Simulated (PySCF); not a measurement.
Vertical excitation energies

Species: ZrF4(en), C2H8F4N2Zr (singlet state).
SMILES: `[F][Zr]1([F])([F])([F])<-[NH2]CC[NH2]->1`

Computed with PySCF, TDDFT CAM-B3LYP/def2-SVPD, vertical, gas phase, core orbitals frozen in the response, def2 core potentials past Kr. Isolated species at its PBE0-D3(BJ)/def2-SVP geometry, gas phase. Spin–orbit coupling is left out.

Predict the UV-vis stick spectrum at this level.

```json
{"state": "S1", "E (eV)": "7.84", "λ (nm)": "158.1", "ν̃ (cm⁻¹)": "63250", "f": "0.045", "symmetry": "B", "main configurations (H = HOMO, L = LUMO)": "H→L (66%), H→L+2 (17%), H-1→L+1 (11%)"}
{"state": "S2", "E (eV)": "7.92", "λ (nm)": "156.6", "ν̃ (cm⁻¹)": "63860", "f": "0.0007", "symmetry": "–", "main configurations (H = HOMO, L = LUMO)": "H-1→L (71%), H→L+1 (16%)"}
{"state": "S3", "E (eV)": "8.11", "λ (nm)": "152.8", "ν̃ (cm⁻¹)": "65440", "f": "0.0011", "symmetry": "–", "main configurations (H = HOMO, L = LUMO)": "H→L+2 (75%), H-1→L+1 (10%), H→L (8%)"}
{"state": "S4", "E (eV)": "8.20", "λ (nm)": "151.3", "ν̃ (cm⁻¹)": "66100", "f": "0.0019", "symmetry": "–", "main configurations (H = HOMO, L = LUMO)": "H-1→L+2 (82%), H→L+1 (9%)"}
{"state": "S5", "E (eV)": "8.44", "λ (nm)": "146.9", "ν̃ (cm⁻¹)": "68060", "f": "0.0004", "symmetry": "–", "main configurations (H = HOMO, L = LUMO)": "H-1→L+5 (69%), H→L+6 (16%)"}
{"state": "S6", "E (eV)": "8.46", "λ (nm)": "146.5", "ν̃ (cm⁻¹)": "68250", "f": "0.0085", "symmetry": "B", "main configurations (H = HOMO, L = LUMO)": "H→L+5 (90%)"}
{"state": "S7", "E (eV)": "8.54", "λ (nm)": "145.2", "ν̃ (cm⁻¹)": "68880", "f": "0.0001", "symmetry": "–", "main configurations (H = HOMO, L = LUMO)": "H→L+6 (54%), H→L+4 (18%), H-1→L+5 (18%)"}
{"state": "S8", "E (eV)": "8.70", "λ (nm)": "142.5", "ν̃ (cm⁻¹)": "70160", "f": "0.019", "symmetry": "B", "main configurations (H = HOMO, L = LUMO)": "H-1→L+6 (60%), H-1→L+4 (28%)"}
{"state": "S9", "E (eV)": "8.85", "λ (nm)": "140.0", "ν̃ (cm⁻¹)": "71410", "f": "0.0000", "symmetry": "–", "main configurations (H = HOMO, L = LUMO)": "H-2→L+2 (63%), H-3→L+2 (12%), H-2→L (9%)"}
{"state": "S10", "E (eV)": "8.93", "λ (nm)": "138.9", "ν̃ (cm⁻¹)": "72010", "f": "0.0005", "symmetry": "–", "main configurations (H = HOMO, L = LUMO)": "H-5→L+2 (35%), H-4→L+2 (22%), H-3→L+2 (18%)"}
```

Triplets, Tamm–Dancoff:

```json
{"state": "T1", "E (eV)": "7.58", "λ (nm)": "163.5", "main configurations (H = HOMO, L = LUMO)": "H→L (65%), H-1→L+1 (15%), H→L+2 (11%)"}
{"state": "T2", "E (eV)": "7.62", "λ (nm)": "162.6", "main configurations (H = HOMO, L = LUMO)": "H-1→L (64%), H→L+1 (21%)"}
{"state": "T3", "E (eV)": "7.89", "λ (nm)": "157.1", "main configurations (H = HOMO, L = LUMO)": "H→L+2 (80%), H-1→L+1 (10%)"}
{"state": "T4", "E (eV)": "7.98", "λ (nm)": "155.4", "main configurations (H = HOMO, L = LUMO)": "H-1→L+2 (82%), H→L+1 (9%)"}
```

The lowest singlet lies at 7.84 eV (158 nm, vacuum ultraviolet) and is of moderate strength; its leading configuration is HOMO→LUMO (66%). The lowest level is also the most intense of those listed (f = 0.045). For S1 the Löwdin share of zirconium is 5% in HOMO and 32% in LUMO. Of the 10 states listed, 2 reach f = 0.01 and 4 stay under 0.0005. Orbital energies (eV): HOMO-3 -12.06, HOMO-2 -11.93, HOMO-1 -10.71, HOMO -10.65, LUMO 0.33, LUMO+1 0.82, LUMO+2 1.08. Symmetry labels in C2 follow from the direction of the transition dipole and are given only for states with f of 0.002 or more. The window holds the lowest 10 singlets.

Cost: the TDDFT CAM-B3LYP/def2-SVPD run behind this (17 atoms in its input) took 3.7 min of wall time on one thread of Arm Neoverse V1, with a peak memory of 1.6 GiB. The host was shared, so the time is rough.
